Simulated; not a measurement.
Total energies of Ru(C5H4Me)(CO)2(OH) (C₈H₈O₃Ru) from the program at r2SCAN-D4/def2-TZVP, gas phase (1 Eh = 27.2114 eV = 2625.5 kJ/mol). The reference geometry is relaxed at r2SCAN-D4/def2-SVP.

```tsv
atom	x (Å)	y (Å)	z (Å)
Ru1	0.5480	-0.0517	0.8261
C2	-0.6591	0.0034	-1.1334
C3	-0.2518	-0.6250	-2.4279
C4	-1.4900	-0.5732	-0.1279
C5	-1.6996	0.3641	0.9219
C6	-0.9830	1.5650	0.5712
C7	-0.3456	1.3445	-0.6844
H8	0.7178	-0.2373	-2.7729
H9	-0.9959	-0.4173	-3.2155
H10	-0.1664	-1.7161	-2.3229
H11	-1.8216	-1.6125	-0.1174
H12	-2.2903	0.2022	1.8228
H13	-0.9551	2.4881	1.1511
H14	0.2547	2.0713	-1.2340
C15	1.1074	0.4691	2.5098
O16	1.4149	0.8648	3.5526
C17	2.2644	0.0279	0.1524
O18	3.3111	0.1361	-0.3299
O19	0.6053	-2.0393	1.2088
H20	1.4349	-2.2641	1.6496
```

```csv
state,geometry,energy (Eh)
charge 0 singlet,reference,-630.33258
charge 1 doublet,reference,-630.06150
charge -1 doublet,reference,-630.32426
charge 0 triplet,relaxed at r2SCAN-D4/def2-SVP,-630.26863
free Ru atom (quintet),–,-94.83724
free C atom (triplet),–,-37.83292
free H atom (doublet),–,-0.49993
free O atom (triplet),–,-75.05861
```

In the def2 sets Ru takes a core potential; there is no spin–orbit coupling.

(1) Work out the vertical ionisation energy to the doublet.

(2) Work out the vertical electron affinity, to the doublet.

(3) Give the fundamental gap IE − EA, the Mulliken electronegativity (IE + EA)/2 and the hardness (IE − EA)/2.

(4) Which of the charge 0 states is lowest, and how far above it are the others?

(5) What is the binding energy per atom against free atoms?

(1) E(charge 1 doublet) − E(charge 0 singlet) = -630.06150 − (-630.33258) = 0.27108 Eh = 7.38 eV. For comparison, −ε of the highest occupied level is 4.83 eV at this level, 2.55 eV less.

(2) E(charge 0 singlet) − E(charge -1 doublet) = -630.33258 − (-630.32426) = -0.00832 Eh = -0.23 eV; negative, so the extra electron isn't bound. The basis lacks diffuse functions, which makes affinities too small.

(3) From the values in Eh: IE − EA = 0.27108 − (-0.00832) = 0.27940 Eh = 7.60 eV; (IE + EA)/2 = 3.58 eV; (IE − EA)/2 = 3.80 eV. The HOMO–LUMO gap of the same run is 2.83 eV, 4.77 eV smaller than the fundamental gap.

(4) The singlet. triplet: -630.26863 − (-630.33258) = 0.06395 Eh = 167.9 kJ/mol. A quintet, which d6 allows, wasn't run and may lie lower.

(5) Atoms: 1 × (-94.83724) + 8 × (-37.83292) + 8 × (-0.49993) + 3 × (-75.05861) = -626.67587 Eh. Binding: -626.67587 − (-630.33258) = 3.65671 Eh = 99.50 eV, or 4.98 eV for each of 20 atoms (no zero-point energy, no counterpoise term).

At r2SCAN-D4/def2-TZVP the highest occupied level of the charge -1 doublet lies above zero (up to 2.45 eV). By energy differences it is unbound by 0.23 eV (vertical, to the charge 0 singlet, at r2SCAN-D4/def2-TZVP) and held by the finite basis.

Timing: 4 timed runs behind this (r2SCAN-D4/def2-TZVP single point; inputs of 20 atoms) needed 19 to 55 s of wall time each, on 4 threads of Arm Neoverse V2. Launch command: `dft run in.yaml --threads 4 --pin off --events-out ev --progress --plain --max-ram 6963MiB`. The hosts were shared, and the program was a development build.
